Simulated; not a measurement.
Hf(vinyl)4 (C8H12Hf). The state is a singlet with charge 0. Geometry PBE0-D4/def2-SVP, basis def2-TZVP.

```xyz
21

Hf   -0.002    0.001    0.001
C    -0.528   -1.803   -1.132
C    -1.293   -2.455   -0.241
H    -0.297   -2.297   -2.084
H    -1.564   -2.003    0.735
H    -1.720   -3.459   -0.379
C    -1.850    1.149    0.286
C    -2.128    1.506   -0.979
H    -2.489    1.532    1.091
H    -1.521    1.145   -1.833
H    -2.954    2.162   -1.291
C     1.487    1.191   -1.085
C     2.444    0.273   -1.302
H     1.613    2.191   -1.516
H     2.373   -0.752   -0.887
H     3.362    0.435   -1.886
C     0.880   -0.533    1.938
C     0.983    0.674    2.518
H     1.152   -1.421    2.522
H     0.729    1.605    1.975
H     1.322    0.860    3.548
```

```tsv
run	HOMO (eV)	LUMO (eV)
A	-6.12	-1.92
B	-7.41	-1.02
C	-9.78	1.09
D	-8.48	-0.01
E	-6.39	-1.73
```

In the def2 sets Hf takes a core potential; there is no spin–orbit coupling.

The runs used BHLYP, PBE, PBE0, r2SCAN, ωB97X-V. Estimate which is which.

A PBE (0 % exact exchange); B PBE0 (25 % exact exchange); C ωB97X-V (range-separated); D BHLYP (50 % exact exchange); E r2SCAN (0 % exact exchange). Exact exchange lowers occupied and raises empty levels; among semilocal functionals meta-GGAs tend to open the gap a little, and such runs are hard to tell apart. The gap grows from 4.20 eV (PBE) to 10.87 eV (ωB97X-V).

Cost: 5 timed runs behind this (inputs of 21 atoms) needed 6 to 26 s of wall time each (median 12 s), on 4 threads of Arm Neoverse V2. Among them: PBE0-D4/def2-TZVP single point, 11 s; wB97X-V/def2-TZVP single point, 26 s. The times give a sense of scale, and aren't a controlled comparison. The hosts were shared with other jobs. The program was a development build.
